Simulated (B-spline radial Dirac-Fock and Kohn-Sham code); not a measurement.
# Form factor and incoherent scattering function of Pu

System: the Pu atom, [Rn] 5f6 7s1 7p1 (an excited configuration).

The computed values come from a radial B-spline solver: relativistic Hartree-Fock (Dirac-Fock) wave functions, averaged over the configuration. f₀ is the Fourier transform of the spherical electron density, S the Waller-Hartree incoherent function, and s = sin θ/λ.

| s (Å⁻¹) | f₀ | S |
| --- | --- | --- |
| 0 | 94.000 | 0.000 |
| 0.09 | 89.072 | 5.169 |
| 0.11 | 87.436 | 6.556 |
| 0.14 | 84.853 | 8.605 |
| 0.17 | 82.141 | 10.569 |
| 0.21 | 78.425 | 13.017 |
| 0.25 | 74.740 | 15.308 |
| 0.31 | 69.533 | 18.575 |
| 0.38 | 64.150 | 22.129 |
| 0.46 | 58.879 | 25.756 |
| 0.57 | 52.792 | 30.191 |
| 0.69 | 47.228 | 34.610 |
| 0.84 | 41.466 | 39.610 |
| 1.03 | 35.632 | 45.138 |
| 1.25 | 30.249 | 50.323 |
| 1.53 | 24.743 | 55.361 |
| 1.87 | 19.750 | 60.310 |
| 2.28 | 15.978 | 65.444 |
| 2.78 | 13.422 | 70.684 |
| 3.39 | 11.217 | 75.459 |
| 4.14 | 8.761 | 79.421 |
| 5.06 | 6.540 | 82.720 |
| 6.17 | 5.150 | 85.497 |

f₀ starts at the number of electrons, 94, and has fallen to half at s ≈ 0.70 Å⁻¹. The sum of ⟨r²⟩ over the electrons is 124.8 bohr². It fixes the forward electron scattering factor, f_e(0) = (a₀/3)Σ⟨r²⟩ = 22.014 Å.
